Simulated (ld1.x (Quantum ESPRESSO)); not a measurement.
## Before and after: TM potential for At

At, norm-conserving Troullier–Martins (Kleinman–Bylander form), made with ld1.x (Quantum ESPRESSO) 7.5 (PBEsol, scalar-relativistic). Core [Xe] 4f14, reference 5d10 6s2 6p4 (charge +1). Waves: 6s (bound): rc 1.60 bohr; 6p (bound): rc 2.00 bohr; 5d (bound): rc 1.20 bohr. Local part: the d channel. Core correction: a·sin(br)/r model core inside 0.90 bohr.

Change: wave 5d (bound): rc 1.20 bohr becomes 5d (bound): rc 1.00 bohr.

Cutoffs: the cutoffs (Ry, on a coarse ladder) from which the occupation-weighted sum of valence levels, in a spherical-Bessel basis at the reference potential, stays within 10 and 1 mRy of its value at 400 Ry; they do not see the model core or the augmentation charge, which bear on the density cutoff. Errors are all-electron minus pseudo energies relative to the spin-unpolarised reference configuration.

Problem. How do hardness, ghosts and transferability respond?

Solution. The potential gets harder (100 Ry and 140 Ry → 100 Ry and 180 Ry); both files keep a bound ghost (p, s); of the 6 tests that both files solve, the error grows in 1 and shrinks in 1 by more than 15 % and 0.3 meV (median size 14.7 → 13.8 meV). A smaller radius makes the pseudo-wave follow the all-electron one further in, where it bends more sharply, so more plane waves are needed.

| quantity | base | changed |
| --- | --- | --- |
| cutoff, loose | 100 Ry | 100 Ry |
| cutoff, tight | 140 Ry | 180 Ry |
| bound ghosts | s, p | s, p |
| tests counted (converged, no solver errors) | 6 of 7 | 6 of 7 |
| error for 5d10 6s2 6p5, meV [ΔE -10.52 eV] | +0.3 | +1.3 |
| error for 5d10 6s2 6p3, meV [ΔE 18.76 eV] | -14 | -13 |
| error for 5d10 6s2 6p2, meV [ΔE 46.45 eV] | -39 | -36 |
| error for 5d10 6s2 6p5.3, meV [ΔE -12.20 eV] | -1.8 | -0.4 |
| error for 5d10 6s1 6p5, meV [ΔE 13.58 eV] | -15 | -14 |
| error for 5d9 6s2 6p6, meV [ΔE 24.19 eV] | -379 | -366 |
| s: phases at 2.20 bohr within 0.05 rad from the reference energy up to (Ry; the scan ends near 5) | 3.0 | 2.8 |
| p: phases at 2.20 bohr within 0.05 rad from the reference energy up to (Ry; the scan ends near 5) | to the end of the scan | to the end of the scan |
| d: phases at 2.20 bohr within 0.05 rad from the reference energy up to (Ry; the scan ends near 5) | to the end of the scan | to the end of the scan |

Base: Tests not counted: 5d10 6s2 6p1 (solver errors, printed error -6.9 eV). Changed file: Tests not counted: 5d10 6s2 6p1 (solver errors, printed error -4.8 eV). A true bound ghost makes a file unfit for plane-wave use even where its test errors are small: the radial tests pick states by their node count and pass the ghost by. Where a test does run into it, the solver fails or the error is huge.

Of two timed runs behind this, the shorter took 1.9 s of wall time and the longer 3.3 s, on one thread (processor not recorded).
